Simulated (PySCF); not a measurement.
**Steps of a relaxation of [ThO]2+**

[ThO]2+ (singlet). PySCF 2.14.0, RKS BP86, Th Stuttgart RSC 1997 with ECP60, O def2-SVP; non-relativistic Hamiltonian with scalar-relativistic core potentials where named; density fitting; no spin-orbit coupling. Origin of the start: template. Columns: position (Å) and force (eV/Å). Energies are counted from the last step; some of the 4 steps are shown. Forces carry noise of the integration grid, about 0.01 to 0.03 eV/Å.

Run from Python with OMP_NUM_THREADS=2. Where DIIS fails, smearing, a level shift and second-order steps follow.
It took 14 s on 2 threads of Arm Neoverse V2, with other jobs on the host, from the converged density of the start.

```xyz
2
step 0  E = 0.058 eV
Th    0.0000    0.0000   -0.1177     0.00    0.00    2.37
O     0.0000    0.0000    1.7071     0.00    0.00   -2.37
```

```xyz
2
step 1  E = 0.004 eV
Th    0.0000    0.0000   -0.0881     0.00    0.00   -0.67
O     0.0000    0.0000    1.6776     0.00    0.00    0.67
```

```xyz
2
step 2  E = 0.000 eV
Th    0.0000    0.0000   -0.0946     0.00    0.00    0.07
O     0.0000    0.0000    1.6841     0.00    0.00   -0.07
```

Q: Where does the relaxation end?

A: It converges at step 3 in C∞v:
```xyz
2
step 3  E = 0
Th    0.0000    0.0000   -0.0940
O     0.0000    0.0000    1.6834
```

Q: How did the contacts change?

A: 
```csv
contact,start (Å),end (Å)
Th1–O2 (O),1.825,1.777
```
